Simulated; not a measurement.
Pu3+, configuration [Rn] 5f5 (the NIST ground configuration). Method: Dirac Kohn-Sham, LDA (Slater exchange, Perdew-Wang correlation), spin-unpolarised, spherical densities, point nucleus; open shells are shared between the two j in proportion to 2j + 1; computed with a radial shooting solver on a logarithmic mesh with Libxc functionals.

Normalised radial functions P(r) = r R(r) (large component), r in bohr:

```
   r/bohr * 7s1/2 (the largest magnitude, 0.683, reaches the edge; | marks zero)
  0.00297                             | *
 0.004057                             | *
 0.005543                             | *
 0.007573                             | *
  0.01035                             |*
  0.01413                             *
  0.01931                            *|
  0.02638                          *  |
  0.03575                          *  |
  0.04884                           * |
  0.06672                             |*
  0.09115                             |   *
   0.1245                             |   *
   0.1701                           * |
   0.2324                      *      |
   0.3175                           * |
   0.4338                             |      *
   0.5926                             |       *
   0.8096                        *    |
    1.106              *              |
    1.499                       *     |
    2.048                             |              *
    2.798                             |                          *
    3.822                             |                    *
    5.222                             |        *
    7.133                             | *
    9.745                             *
```

7s1/2 (empty): eigenvalue -22.667 eV, 6 radial nodes at r = 0.0148, 0.0612, 0.157, 0.344, 0.725, 1.64 bohr, <r> = 3.14 bohr, 90 % of the charge inside 4.42 bohr.

The run behind this needed 0.26 s of wall time on one thread (processor not recorded).
